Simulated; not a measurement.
What each rung costs, and what it gives

Saddle point of C₃H₈BN, closed shell (CH₅B ([BH2][CH3]) + C₂H₃N (CC#N) → C₃H₈BN ([BH2][N][C]([CH3])[CH3]); bonds formed: C2–C6; dative contacts that become bonds: B1–N5; bonds broken: B1–C2), PBE0-D4/def2-TZVP structure:

```xyz
13
angstrom
B -0.9371 -0.8541 0.9783
C -0.3248 0.8586 0.7187
H -2.1199 -0.7285 0.8271
H -0.4846 -1.1178 2.0569
N -0.2858 -1.7223 -0.1615
C 0.1739 -0.6383 -0.4324
C 1.0566 0.0144 -1.4168
H -0.9316 1.1106 1.5885
H -0.6882 1.4660 -0.1092
H 0.7051 1.1158 0.9617
H 1.9071 0.4933 -0.9308
H 0.5154 0.7679 -1.9905
H 1.4140 -0.7657 -2.0903
```

Barriers are electronic and count from the start structure reached by relaxing down the imaginary mode.

Computed with an electronic-structure code (basis: as named in each row); correlated methods freeze the cores. B3LYP uses VWN-RPA correlation. Extrapolation: Hartree–Fock as exp(−7.88 √X), correlation as X^−2.97.

Times are rough, for one single point on 4 threads of a shared host (Arm Neoverse V2).

The estimate by CCSD(T) at an estimated basis limit (MP2 extrapolated from triple and quadruple zeta, plus CCSD(T) − MP2 in triple zeta) is 154.8 kJ/mol.

| method | basis | time (s) | barrier (kJ/mol) | method less estimate |
| --- | --- | --- | --- | --- |
| HF | STO-3G | under 1 | 259.9 | 105.1 |
| PBE-D4 | STO-3G | under 1 | 171.3 | 16.5 |
| SPW92 | def2-SVP | under 1 | 141.4 | -13.4 |
| B3LYP-D4 | 6-31G | under 1 | 207.6 | 52.8 |
| PBE-D4 | def2-SVP | under 1 | 149.2 | -5.6 |
| PBE0-D4 | def2-SVP | under 1 | 152.3 | -2.5 |
| SPW92 | def2-TZVPP | 1 | 137.6 | -17.2 |
| PBE-D4 | def2-TZVPP | 2 | 145.5 | -9.3 |
| BLYP-D4 | def2-TZVPP | 2 | 165.6 | 10.8 |
| BHLYP-D4 | def2-TZVPP | 2 | 173.0 | 18.2 |
| B3LYP-D4 | def2-TZVPP | 2 | 167.2 | 12.4 |
| PBE0-D4 | def2-TZVPP | 2 | 147.4 | -7.4 |
| CAM-B3LYP-D4 | def2-TZVPP | 2 | 168.4 | 13.6 |
| wB97M-V | def2-SVP | 3 | 153.3 | -1.5 |
| r2SCAN-D4 | def2-TZVPP | 4 | 148.3 | -6.5 |
| r2SCAN0-D4 | def2-TZVPP | 4 | 149.3 | -5.5 |
| CCSD(T) | def2-SVP | 5 | 170.2 | 15.3 |
| RPA on PBE | def2-TZVPP | 5 | 144.4 | -10.4 |
| B2PLYP | def2-TZVPP | 5 | 168.7 | 13.9 |
| PBE-QIDH | def2-TZVPP | 5 | 152.2 | -2.6 |
| wB97X-V | def2-TZVPP | 6 | 151.3 | -3.5 |
| wB97M-V | def2-TZVPP | 7 | 149.6 | -5.2 |
| B97M-V | def2-TZVPP | 8 | 156.4 | 1.6 |
| MP2 | def2-QZVPP | 21 | 156.1 | 1.3 |
| CCSD(T) | def2-TZVPP | 140 | 157.1 | 2.3 |

All methods are single points on the PBE0-D4 structures.

The T1 diagnostic stays at or below 0.015.

Labels in which every atom is bracketed show which atoms are joined, not bond orders.
